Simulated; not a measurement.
Consider the redistribution: `BO[SiH](C)F` + `OBC(F)Cl` → `BO[SiH](O)F` + `CBC(F)Cl`.

Calculated with an electronic-structure code (gas phase, PBE0-D4/def2-TZVP geometries, no zero-point term in ΔE). CCSD(T)/CBS adds triple-zeta CCSD(T) − MP2 to the extrapolated MP2 energy (def2 sets, frozen cores). DFT in def2-TZVPP. One conformer a species, not always the lowest. Close contacts that the SMILES don't draw, and that count in the energies: Cl···B 2.39 Å in `CBC(F)Cl`.

Is it downhill or uphill in electronic energy at CCSD(T)/CBS, and by how much? (An estimate is asked.)

The program gave: Uphill: ΔE = +0.28 eV.

What do these levels give: ωB97X-V, ωB97M-V, r2SCAN, PBE0, MP2/def2-TZVPP, CCSD(T)/def2-TZVPP? (Estimate.)

The calculation gave: ωB97X-V 0.32, ωB97M-V 0.30, r2SCAN 0.25, PBE0 0.31, MP2/def2-TZVPP 0.26, CCSD(T)/def2-TZVPP 0.29 eV.

Largest T1 diagnostic among the species: 0.013.

Wall-clock times of runs on species here: PBE0-D4/def2-TZVP vibrational analysis (2 runs), 2.1 to 2.3 min each. They ran on 2 threads of Arm Neoverse V1 or Arm Neoverse V2. Shared hosts; development build.
